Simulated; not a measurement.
Gas-phase electronic energies from the program, PBE0-D4/def2-TZVP geometries. CCSD(T)/CBS adds triple-zeta CCSD(T) − MP2 to the extrapolated MP2 energy (def2 sets, frozen cores). DFT in def2-TZVPP. B3LYP here is the variant with VWN-RPA as its local correlation; programs differ in this. Elements past krypton have def2 core potentials. For I outer-core shells are correlated without core-valence functions, which leaves a few kJ/mol of doubt a bond. Scalar relativity is left out up to krypton. One conformer a species, not always the lowest.

`FC[SiH2][ZnH]` + HI → `FC[SiH2]I` + `[ZnH2]`  (cleavage of the Si–Zn bond)

```tsv
level	ΔE (kJ/mol)	difference from CCSD(T)/CBS
PBE-D4	-53.1	9.6
r2SCAN-D4	-61.6	1.1
PBE0-D4	-57.9	4.8
B3LYP-D4	-58.7	4.0
ωB97X-V	-61.1	1.6
ωB97M-V	-61.8	0.9
B2PLYP	-60.0	2.7
r2SCAN	-61.1	1.6
PBE0	-55.6	7.1
B3LYP	-54.3	8.4
SCS-MP2/def2-TZVPP	-67.1	-4.4
HF/def2-QZVPP	-69.7	-7.0
MP2/def2-QZVPP	-73.2	-10.5
SCS-MP2/def2-QZVPP	-70.0	-7.3
HF/CBS(def2)	-69.8	-7.1
CCSD/CBS(def2)	-62.9	-0.2
CCSD(T)/CBS	-62.7	0
```

Largest T1 diagnostic among the species: 0.016.

The D4 term adds −4.4 kJ/mol with B3LYP and −2.3 kJ/mol with PBE0; it sums over pairs of atoms, weighted by their polarisabilities, and B3LYP, whose exchange is more repulsive, gets the larger term. From PBE to PBE0 (25 % exact exchange), in def2-TZVPP and without D4, ΔE moves by −5.1 kJ/mol.

CCSD(T)/CBS has its own doubt, a few kJ/mol and more with outer-core shells, so smaller differences from it don't rank the levels.

Wall-clock times of runs on species here (2 to 9 atoms): PBE-D4/def2-TZVPP single point (4 runs), 0.4 to 2.1 s each on 2 to 4 threads; CCSD(T)/def2-QZVPP single point, 2.6 s on 2 threads; wB97M-V/def2-TZVPP single point (4 runs), 1.2 to 9.5 s each on 2 to 4 threads; CCSD(T)/def2-TZVPP single point (2 runs), 0.8 s to 2 min each on 2 to 4 threads. They ran on Arm Neoverse V1 or Arm Neoverse V2 (where recorded). Some hosts were shared, and the program was a development build.
